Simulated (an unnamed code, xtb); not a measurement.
**Isomers of C6H4ClN in order of energy**

9 gas-phase structures of C6H4ClN, from a drawn sample of its isomers (lower ones may exist). Each was relaxed with GFN2-xTB:

A. `C#Cc1cc(Cl)c[nH]1`, a singlet
B. `N#CC1=C(Cl)CC=C1`, a singlet
C. `N#CC1=CC=C[C@@H]1Cl`, a singlet
D. `ClC1=CC2=C(C=N1)C2`, a singlet
E. `N#C[C@@H]1C=CC=C1Cl`, a singlet
F. `N#C/C=C1\C=C(Cl)C1`, a singlet
G. `C#Cn1cccc1Cl`, a singlet
H. `N#CC1=C(Cl)C=CC1`, a singlet
I. `N#CC1=CC=C(Cl)C1`, a singlet

**Question.** Which do you expect lowest at r2SCAN-D4/def2-SVP, and how would the others follow?

**Answer.** Calculated order at r2SCAN-D4/def2-SVP: I (0.0), H (0.5), B (2.9), C (7.3), E (11.5), A (17.6), F (26.7), D (31.3), G (33.6) kcal/mol. Less than 1 kcal/mol parts I and H, so the order within that pair means little.

Energies above the lowest of each column, in kcal/mol; the last columns are at B3LYP-D3(BJ)/def2-SVP geometries and were run for some of them only (a dash: not run or not comparable):

```json
{"structure": "I", "GFN2-xTB": "0.0", "HF/STO-3G": "0.0", "r2SCAN-D4/def2-SVP": "0.0", "B3LYP-D3(BJ)/def2-SVP": "0.0", "CCSD(T)/def2-SVP + ΔMP2/def2-TZVPP": "0.0"}
{"structure": "H", "GFN2-xTB": "0.6", "HF/STO-3G": "0.8", "r2SCAN-D4/def2-SVP": "0.5", "B3LYP-D3(BJ)/def2-SVP": "0.4", "CCSD(T)/def2-SVP + ΔMP2/def2-TZVPP": "0.1"}
{"structure": "B", "GFN2-xTB": "2.0", "HF/STO-3G": "1.5", "r2SCAN-D4/def2-SVP": "2.9", "B3LYP-D3(BJ)/def2-SVP": "2.3", "CCSD(T)/def2-SVP + ΔMP2/def2-TZVPP": "1.6"}
{"structure": "C", "GFN2-xTB": "9.5", "HF/STO-3G": "3.4", "r2SCAN-D4/def2-SVP": "7.3", "B3LYP-D3(BJ)/def2-SVP": "5.7", "CCSD(T)/def2-SVP + ΔMP2/def2-TZVPP": "4.3"}
{"structure": "E", "GFN2-xTB": "7.3", "HF/STO-3G": "8.4", "r2SCAN-D4/def2-SVP": "11.5", "B3LYP-D3(BJ)/def2-SVP": "9.6", "CCSD(T)/def2-SVP + ΔMP2/def2-TZVPP": "6.7"}
{"structure": "A", "GFN2-xTB": "2.0", "HF/STO-3G": "32.0", "r2SCAN-D4/def2-SVP": "17.6", "B3LYP-D3(BJ)/def2-SVP": "18.1", "CCSD(T)/def2-SVP + ΔMP2/def2-TZVPP": "–"}
{"structure": "F", "GFN2-xTB": "26.5", "HF/STO-3G": "32.1", "r2SCAN-D4/def2-SVP": "26.7", "B3LYP-D3(BJ)/def2-SVP": "–", "CCSD(T)/def2-SVP + ΔMP2/def2-TZVPP": "–"}
{"structure": "D", "GFN2-xTB": "18.2", "HF/STO-3G": "52.1", "r2SCAN-D4/def2-SVP": "31.3", "B3LYP-D3(BJ)/def2-SVP": "–", "CCSD(T)/def2-SVP + ΔMP2/def2-TZVPP": "–"}
{"structure": "G", "GFN2-xTB": "2.3", "HF/STO-3G": "43.7", "r2SCAN-D4/def2-SVP": "33.6", "B3LYP-D3(BJ)/def2-SVP": "–", "CCSD(T)/def2-SVP + ΔMP2/def2-TZVPP": "–"}
```

Every level run on I puts it lowest or level with the lowest. Frequencies (GFN2-xTB) were run for B, C, E, H, I alone. ΔMP2 is the change of the MP2 energy from the smaller to the larger basis.

Over these structures GFN2-xTB departs from r2SCAN-D4/def2-SVP by 8.7 kcal/mol on average once a common shift is removed. The r2SCAN-D4/def2-SVP energy: about 2 s on a shared host (unnamed code).

Hardware used for the timed runs behind this: 4 threads of Arm Neoverse V1. The machines were shared, and the unnamed code was a development build.
